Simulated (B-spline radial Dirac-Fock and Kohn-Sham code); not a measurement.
The computed values come from a radial atomic solver: a relativistic central-field model (Hartree-Slater potential of the initial state, Latter tail, multipole expansion of the photon field, Dirac-Fock thresholds). Kinetic energies are from the vacuum level. Open shells are spread statistically over j, without multiplet splitting. Without correlation, outer binding energies are uncertain by a few eV, most for open f shells.

Question: A free atom or ion in its tabulated ground configuration is ionised with 1930 eV photons and gives these photoelectron lines. Identify it and assign the lines.

```tsv
kinetic energy (eV)	relative cross section
576.7	13.7
735.4	14.3
939.3	49.1
1194.0	67.9
1231.7	99.3
1568.2	79.1
1577.4	100.0
1614.6	4.3
1677.3	4.3
1723.6	12.3
1818.7	12.5
1825.6	17.9
1868.2	0.96
1888.6	0.85
1896.9	2.2
1918.7	0.15
```

Answer: Th⁺, [Rn] 6d1 7s2. Binding energies are hν less the kinetic energy: 4s 1353.3 eV, 4p1/2 1194.6 eV, 4p3/2 990.7 eV, 4d3/2 736.0 eV, 4d5/2 698.3 eV, 4f5/2 361.8 eV, 4f7/2 352.6 eV, 5s 315.4 eV, 5p1/2 252.7 eV, 5p3/2 206.4 eV, 5d3/2 111.3 eV, 5d5/2 104.4 eV, 6s 61.77 eV, 6p1/2 41.37 eV, 6p3/2 33.07 eV, 7s 11.32 eV.

Question: A free atom or ion in its tabulated ground configuration is ionised with 2270 eV photons and gives these photoelectron lines. Identify it and assign the lines.

| kinetic energy (eV) | relative cross section |
| --- | --- |
| 34.95 | 68.5 |
| 110.5 | 100.0 |
| 1455.7 | 3.2 |
| 1568.6 | 3.8 |
| 1653.2 | 8.7 |
| 1838.6 | 9.9 |
| 1854.3 | 14.0 |
| 2058.7 | 0.70 |
| 2091.7 | 4.6 |
| 2094.7 | 5.7 |
| 2098.8 | 0.75 |
| 2113.9 | 1.6 |
| 2165.4 | 0.26 |
| 2167.3 | 0.37 |

Answer: Ir⁷⁺, [Xe] 4f14 5d2. Binding energies are hν less the kinetic energy: 3d3/2 2235.0 eV, 3d5/2 2159.5 eV, 4s 814.3 eV, 4p1/2 701.4 eV, 4p3/2 616.8 eV, 4d3/2 431.4 eV, 4d5/2 415.7 eV, 5s 211.3 eV, 4f5/2 178.3 eV, 4f7/2 175.3 eV, 5p1/2 171.2 eV, 5p3/2 156.1 eV, 5d3/2 104.6 eV, 5d5/2 102.7 eV.

Question: A free atom or ion in its tabulated ground configuration is ionised with 2700 eV photons and gives these photoelectron lines. Identify it and assign the lines.

```
kinetic energy (eV)  relative cross section
              42.14                     3.9
              708.3                    34.0
             1083.1                    49.4
             1193.0                    73.8
             1686.4                    80.2
             1717.6                   100.0
             1903.9                     2.7
             2011.9                     2.1
             2196.6                    10.8
             2355.2                    12.4
             2382.1                    17.8
             2506.4                    0.73
             2546.3                    0.54
             2570.5                    11.9
             2575.7                    14.7
             2585.6                     2.2
             2631.7                    0.88
             2634.9                     1.2
```

Answer: Ds⁵⁺, [Rn] 5f14 6d5. Binding energies are hν less the kinetic energy: 4p1/2 2657.9 eV, 4p3/2 1991.7 eV, 4d3/2 1616.9 eV, 4d5/2 1507.0 eV, 4f5/2 1013.6 eV, 4f7/2 982.4 eV, 5s 796.1 eV, 5p1/2 688.1 eV, 5p3/2 503.4 eV, 5d3/2 344.8 eV, 5d5/2 317.9 eV, 6s 193.6 eV, 6p1/2 153.7 eV, 5f5/2 129.5 eV, 5f7/2 124.3 eV, 6p3/2 114.4 eV, 6d3/2 68.27 eV, 6d5/2 65.11 eV.

Question: A free atom or ion in its tabulated ground configuration is ionised with 7180 eV photons and gives these photoelectron lines. Identify it and assign the lines.

| kinetic energy (eV) | relative cross section |
| --- | --- |
| 91.05 | 20.5 |
| 1537.4 | 58.9 |
| 2208.5 | 76.9 |
| 2481.2 | 100.0 |
| 5070.2 | 5.5 |
| 5273.9 | 7.2 |
| 5671.7 | 16.5 |
| 5990.5 | 15.3 |
| 6060.8 | 19.9 |
| 6482.3 | 5.5 |
| 6501.3 | 6.6 |
| 6626.0 | 1.7 |
| 6712.3 | 2.0 |
| 6814.9 | 4.3 |
| 6943.5 | 3.3 |
| 6959.0 | 4.3 |
| 7074.3 | 0.41 |
| 7094.3 | 0.80 |
| 7101.0 | 0.58 |
| 7103.5 | 0.68 |

Answer: Md⁵⁺, [Rn] 5f10. Binding energies are hν less the kinetic energy: 3p1/2 7088.9 eV, 3p3/2 5642.6 eV, 3d3/2 4971.5 eV, 3d5/2 4698.8 eV, 4s 2109.8 eV, 4p1/2 1906.1 eV, 4p3/2 1508.3 eV, 4d3/2 1189.5 eV, 4d5/2 1119.2 eV, 4f5/2 697.7 eV, 4f7/2 678.7 eV, 5s 554.0 eV, 5p1/2 467.7 eV, 5p3/2 365.1 eV, 5d3/2 236.5 eV, 5d5/2 221.0 eV, 6p1/2 105.7 eV, 6p3/2 85.72 eV, 5f5/2 79.01 eV, 5f7/2 76.48 eV.

Time and hardware: 3 of the runs behind this took 4.5 to 9.7 s of wall time each, on one thread of Arm Neoverse V1 or Intel Xeon Platinum 8559C (Emerald Rapids). The hosts were shared, so the times are rough.
